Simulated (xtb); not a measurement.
C2H5O, doublet, from a rough starting geometry.

The xtb input:
```
$ xtb mol.xyz --gfn 2 --uhf 1 --opt vtight --json

# file mol.xyz
8

C      1.09432317    -0.52456591    -0.01178895
C     -0.02246101     0.48476032     0.00763766
O     -1.29263917    -0.34831606     0.00788330
H     -2.01351559     0.29619938    -0.01955647
H     -0.01836691     1.10896813     0.89268755
H      0.04486059     1.08561376    -0.85252880
H      1.17035843    -1.09204861     0.86869097
H      1.05217320    -1.12956054    -0.90957276
```

Problem. What total energy at the end of the optimisation does GFN2-xTB (xtb) give?

Solution. -10.790201 Ha

Problem. Give the dipole moment at the level GFN2-xTB.

Solution. 2.15 D
